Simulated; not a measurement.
Relaxation of CH6F2Si2 (intended: SMILES F[SiH](F)C[SiH3]; flat 2D drawing with 0.05 A of noise). Method: PBE/def2-TZVP, restricted as run.

Input:
```yaml
crystal:
  periodic: [false, false, false]
  atoms:
    - { symbol: F, position_ang: [-1.7303, -1.7446, -0.0118] }
    - { symbol: Si, position_ang: [-1.7969, 0.0175, -0.034] }
    - { symbol: F, position_ang: [-1.8561, 1.7569, 0.0406] }
    - { symbol: C, position_ang: [0.0097, -0.0945, 0.0601] }
    - { symbol: Si, position_ang: [1.808, 0.0087, -0.0086] }
    - { symbol: H, position_ang: [-3.3238, 0.0774, -0.0196] }
    - { symbol: H, position_ang: [-0.0257, -1.1298, 0.0085] }
    - { symbol: H, position_ang: [0.0431, 1.1449, -0.0759] }
    - { symbol: H, position_ang: [1.8232, 1.4658, 0.0369] }
    - { symbol: H, position_ang: [1.8009, -1.5196, 0.019] }
    - { symbol: H, position_ang: [3.2478, 0.0174, -0.0153] }
basis:
  gaussian: { orbitals: def2-TZVP }
hamiltonian:
  xc: pbe
magnetization:
  spin_polarized: false
relax:
  f_tol: 0.004
  max_steps: 150
  escape_saddle: false
```

Output:

```
[...]
mean field: 0.83 GiB planned
mean field -22314.21180509 eV, -820.0321587211 hartree, gradient 2.1e-5 eV, S^2 0.000000; 0 other end points of the search recorded, 0 dependent functions left out
the calculation of the forces begins
reference -22314.21185156 eV, -820.0321604286 hartree; 29, 29 occupied and 174, 174 virtual orbitals, 1260 factors
relax step  10: F+E_penalty+E_count = -22314.21180509 eV  Δ(F+E_penalty+E_count) = -8.587e-1 eV  max|allowed force component| = 8.055e-1 eV/Å  Δτ_max = 0.1953 Å  (37 SCF iters, accepted)
these checks for a lower state are left out or cut short: starts, cluster_reference, orbital_swaps, neighbouring_geometries, increment
integrals: 0.13 GiB planned
1260 factors; their error is unknown
mean field: 0.83 GiB planned
mean field evaluation 96: about -22314.9586 eV, gradient 1.8e-5 eV
mean field -22314.95855578 eV, -820.0596013027 hartree, gradient 1.8e-5 eV, S^2 0.000000; 0 other end points of the search recorded, 0 dependent functions left out
the calculation of the forces begins
reference -22314.95860227 eV, -820.0596030113 hartree; 29, 29 occupied and 174, 174 virtual orbitals, 1260 factors
relax step  11: F+E_penalty+E_count = -22314.95855578 eV  Δ(F+E_penalty+E_count) = -7.468e-1 eV  max|allowed force component| = 8.492e-1 eV/Å  Δτ_max = 0.1950 Å  (36 SCF iters, accepted)
these checks for a lower state are left out or cut short: starts, cluster_reference, orbital_swaps, neighbouring_geometries, increment
integrals: 0.13 GiB planned
1260 factors; their error is unknown
mean field: 0.84 GiB planned
mean field -22315.51710473 eV, -820.0801275982 hartree, gradient 1.5e-5 eV, S^2 0.000000; 0 other end points of the search recorded, 0 dependent functions left out
the calculation of the forces begins
reference -22315.51715075 eV, -820.0801292894 hartree; 29, 29 occupied and 174, 174 virtual orbitals, 1260 factors
relax step  12: F+E_penalty+E_count = -22315.51710473 eV  Δ(F+E_penalty+E_count) = -5.585e-1 eV  max|allowed force component| = 9.604e-1 eV/Å  Δτ_max = 0.1936 Å  (36 SCF iters, accepted)
these checks for a lower state are left out or cut short: starts, cluster_reference, orbital_swaps, neighbouring_geometries, increment
integrals: 0.13 GiB planned
1260 factors; their error is unknown
mean field: 0.85 GiB planned
mean field -22315.86718679 eV, -820.0929928765 hartree, gradient 8.5e-6 eV, S^2 0.000000; 0 other end points of the search recorded, 0 dependent functions left out
the calculation of the forces begins
reference -22315.86723204 eV, -820.0929945394 hartree; 29, 29 occupied and 174, 174 virtual orbitals, 1260 factors
relax step  13: F+E_penalty+E_count = -22315.86718679 eV  Δ(F+E_penalty+E_count) = -3.501e-1 eV  max|allowed force component| = 6.904e-1 eV/Å  Δτ_max = 0.2000 Å  (31 SCF iters, accepted)
these checks for a lower state are left out or cut short: starts, cluster_reference, orbital_swaps, neighbouring_geometries, increment
integrals: 0.13 GiB planned
1260 factors; their error is unknown
mean field: 0.85 GiB planned
mean field -22316.01881432 eV, -820.0985650853 hartree, gradient 1.9e-5 eV, S^2 0.000000; 0 other end points of the search recorded, 0 dependent functions left out
the calculation of the forces begins
reference -22316.01885934 eV, -820.0985667400 hartree; 29, 29 occupied and 174, 174 virtual orbitals, 1260 factors
relax step  14: F+E_penalty+E_count = -22316.01881432 eV  Δ(F+E_penalty+E_count) = -1.516e-1 eV  max|allowed force component| = 2.675e-1 eV/Å  Δτ_max = 0.1174 Å  (30 SCF iters, accepted)
these checks for a lower state are left out or cut short: starts, cluster_reference, orbital_swaps, neighbouring_geometries, increment
integrals: 0.13 GiB planned
1260 factors; their error is unknown
mean field: 0.85 GiB planned
mean field -22316.04737238 eV, -820.0996145749 hartree, gradient 9.3e-6 eV, S^2 0.000000; 0 other end points of the search recorded, 0 dependent functions left out
the calculation of the forces begins
reference -22316.04741737 eV, -820.0996162282 hartree; 29, 29 occupied and 174, 174 virtual orbitals, 1260 factors
relax step  15: F+E_penalty+E_count = -22316.04737238 eV  Δ(F+E_penalty+E_count) = -2.856e-2 eV  max|allowed force component| = 1.635e-1 eV/Å  Δτ_max = 0.1431 Å  (30 SCF iters, accepted)
these checks for a lower state are left out or cut short: starts, cluster_reference, orbital_swaps, neighbouring_geometries, increment
integrals: 0.13 GiB planned
1260 factors; their error is unknown
mean field: 0.85 GiB planned
mean field evaluation 128: about -22316.0717 eV, gradient 9.7e-3 eV
mean field -22316.05121349 eV, -820.0997557330 hartree, gradient 1.2e-5 eV, S^2 0.000000; 0 other end points of the search recorded, 0 dependent functions left out
the calculation of the forces begins
reference -22316.05125858 eV, -820.0997573901 hartree; 29, 29 occupied and 174, 174 virtual orbitals, 1260 factors
relax step  16: F+E_penalty+E_count = -22316.05121349 eV  Δ(F+E_penalty+E_count) = -3.841e-3 eV  max|allowed force component| = 5.397e-2 eV/Å  Δτ_max = 0.0327 Å  (31 SCF iters, accepted)
these checks for a lower state are left out or cut short: starts, cluster_reference, orbital_swaps, neighbouring_geometries, increment
integrals: 0.13 GiB planned
1260 factors; their error is unknown
mean field: 0.85 GiB planned
mean field -22316.05148380 eV, -820.0997656666 hartree, gradient 1.3e-5 eV, S^2 0.000000; 0 other end points of the search recorded, 0 dependent functions left out
the calculation of the forces begins
reference -22316.05152889 eV, -820.0997673236 hartree; 29, 29 occupied and 174, 174 virtual orbitals, 1260 factors
relax step  17: F+E_penalty+E_count = -22316.05148380 eV  Δ(F+E_penalty+E_count) = -2.703e-4 eV  max|allowed force component| = 9.876e-3 eV/Å  Δτ_max = 0.0159 Å  (31 SCF iters, accepted)
these checks for a lower state are left out or cut short: starts, cluster_reference, orbital_swaps, neighbouring_geometries, increment
integrals: 0.13 GiB planned
1260 factors; their error is unknown
mean field: 0.85 GiB planned
mean field -22316.05151605 eV, -820.0997668517 hartree, gradient 1.3e-5 eV, S^2 0.000000; 0 other end points of the search recorded, 0 dependent functions left out
the calculation of the forces begins
reference -22316.05156113 eV, -820.0997685087 hartree; 29, 29 occupied and 174, 174 virtual orbitals, 1260 factors
relax step  18: F+E_penalty+E_count = -22316.05151605 eV  Δ(F+E_penalty+E_count) = -3.225e-5 eV  max|allowed force component| = 1.239e-3 eV/Å  Δτ_max = 0.0064 Å  (32 SCF iters, accepted)
these checks for a lower state are left out or cut short: starts, cluster_reference, orbital_swaps, neighbouring_geometries, increment
integrals: 0.13 GiB planned
1260 factors; their error is unknown
mean field: 0.85 GiB planned
mean field -22316.05152749 eV, -820.0997672724 hartree, gradient 1.3e-5 eV, S^2 0.000000; 0 other end points of the search recorded, 0 dependent functions left out
the calculation of the forces begins
reference -22316.05157258 eV, -820.0997689292 hartree; 29, 29 occupied and 174, 174 virtual orbitals, 1260 factors
relax step  19: F+E_penalty+E_count = -22316.05152749 eV  Δ(F+E_penalty+E_count) = -1.145e-5 eV  max|allowed force component| = 3.501e-3 eV/Å  Δτ_max = 0.0084 Å  (32 SCF iters, accepted)
integrals: 0.13 GiB planned
1260 factors; their error is unknown
mean field: 0.85 GiB planned
mean field evaluation 160: about -22315.9236 eV, gradient 8.8e0 eV
mean field -22316.05152749 eV, -820.0997672724 hartree, gradient 2.3e-5 eV, S^2 0.000000; 1 other end points of the search recorded, 0 dependent functions left out
the calculation of the forces begins
reference -22316.05157258 eV, -820.0997689292 hartree; 29, 29 occupied and 174, 174 virtual orbitals, 1260 factors
Total energy: -22316.05157258 eV, -820.0997689292 hartree
Atom 0 at    -1.657389    -1.255477     1.172431 Å, force    -0.000105     0.000960    -0.001571 eV/Å
Atom 1 at    -1.588289     0.011322     0.181887 Å, force    -0.001304     0.000126     0.002918 eV/Å
Atom 2 at    -1.652624     1.334513     1.096054 Å, force    -0.000186    -0.001182    -0.001357 eV/Å
Atom 3 at     0.001677    -0.019073    -0.765060 Å, force    -0.002086     0.000817    -0.000873 eV/Å
Atom 4 at     1.599559    -0.000934     0.252583 Å, force     0.003501    -0.000490    -0.000806 eV/Å
Atom 5 at    -2.818755    -0.011089    -0.652164 Å, force     0.000025     0.000044     0.000390 eV/Å
Atom 6 at     0.001762    -0.920353    -1.401497 Å, force     0.000806    -0.000023     0.000707 eV/Å
Atom 7 at     0.009053     0.850037    -1.444769 Å, force     0.000826    -0.000439     0.000712 eV/Å
Atom 8 at     1.666298     1.234597     1.089009 Å, force    -0.001035    -0.000737     0.000023 eV/Å
Atom 9 at     1.660793    -1.200614     1.140045 Å, force    -0.000746     0.000995     0.000063 eV/Å
Atom 10 at     2.777815    -0.022827    -0.668617 Å, force     0.000304    -0.000071    -0.000207 eV/Å
Dipole moment:     0.105963    -0.012986    -0.452029 e Å
```

Vibrations at the relaxed geometry, end of the output:

```
Atom 3 at     0.001677    -0.019073    -0.765060 Å, force    -0.001954     0.000821    -0.000885 eV/Å
Atom 4 at     1.599560    -0.000934     0.252584 Å, force     0.003398    -0.000405    -0.000801 eV/Å
Atom 5 at    -2.818755    -0.011089    -0.652164 Å, force     0.000014     0.000055     0.000393 eV/Å
Atom 6 at     0.001762    -0.920353    -1.401497 Å, force     0.000778    -0.000056     0.000717 eV/Å
Atom 7 at     0.009053     0.850037    -1.444770 Å, force     0.000783    -0.000434     0.000696 eV/Å
Atom 8 at     1.666298     1.234597     1.089009 Å, force    -0.001045    -0.000747     0.000046 eV/Å
Atom 9 at     1.660793    -1.200614     1.140045 Å, force    -0.000739     0.000974     0.000057 eV/Å
Atom 10 at     2.777815    -0.022827    -0.668617 Å, force     0.000317    -0.000094    -0.000212 eV/Å
Dipole moment:     0.105962    -0.012985    -0.452028 e Å
Vibrations: 25.99 96.68 111.15 217.82 287.03 377.95 475.64 538.22 654.03 711.90 744.09 802.77 803.12 858.11 902.10 914.25 916.92 920.88 1002.23 1046.35 1344.35 2164.04 2178.30 2184.65 2206.54 2971.81 3024.23 cm⁻¹, zero-point energy 1.765607 eV
```

Outcome: the intended bonds are there; minimum. Bonds are judged by distance (1.2 times the sum of covalent radii, 1.32 for bridging hydrogen, 1.5 where pieces are held stiffly; atoms across a flat four-ring of two O, N, S or halogen bridges, and doubly bridged s-block atoms, are not joined).
